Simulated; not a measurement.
Values are calculated unless marked as measured or tabulated.
The lithium ion Li2+, configuration 2s1 (not the ground configuration). Level of theory: Dirac Kohn-Sham, PBE, spin-unpolarised, spherical densities, finite nucleus; Fermi nuclear charge, rms radius 2.444 fm (a radial shooting solver on a logarithmic mesh with Libxc functionals).

Normalised radial functions P(r) = r R(r) (large component), r in bohr:

r,2s1/2
0.02465,0.0838
0.02691,0.0909
0.02963,0.0992
0.03261,0.1082
0.0359,0.1179
0.03951,0.1283
0.04349,0.1394
0.04788,0.1513
0.0527,0.1640
0.05801,0.1775
0.06335,0.1905
0.06973,0.2054
0.07676,0.2210
0.08449,0.2371
0.093,0.2537
0.1024,0.2707
0.1127,0.2877
0.124,0.3046
0.1365,0.3211
0.1491,0.3355
0.1641,0.3500
0.1807,0.3627
0.1989,0.3731
0.2189,0.3805
0.241,0.3842
0.2652,0.3832
0.292,0.3767
0.3214,0.3639
0.3509,0.3457
0.3863,0.3181
0.4252,0.2816
0.4681,0.2356
0.5152,0.1797
0.5672,0.1139
0.6243,0.0387
0.6872,-0.0451
0.7564,-0.1360
0.826,-0.2239
0.9093,-0.3224
1.001,-0.4209
1.102,-0.5158
1.213,-0.6008
1.335,-0.6716
1.469,-0.7244
1.617,-0.7553
1.78,-0.7610
1.944,-0.7433
2.14,-0.7004
2.356,-0.6364
2.593,-0.5572
2.854,-0.4693
3.142,-0.3795
3.459,-0.2935
3.807,-0.2163
4.191,-0.1510
4.576,-0.1032
5.037,-0.0641
5.545,-0.0372
6.104,-0.0200
6.719,-0.0099

2s1/2: eigenvalue -25.884 eV, 1 radial node at r = 0.653 bohr, <r> = 1.99 bohr, 90 % of the charge inside 3.03 bohr.

Cost: the calculation behind this took 0.02 s of wall time on one thread (processor not recorded).
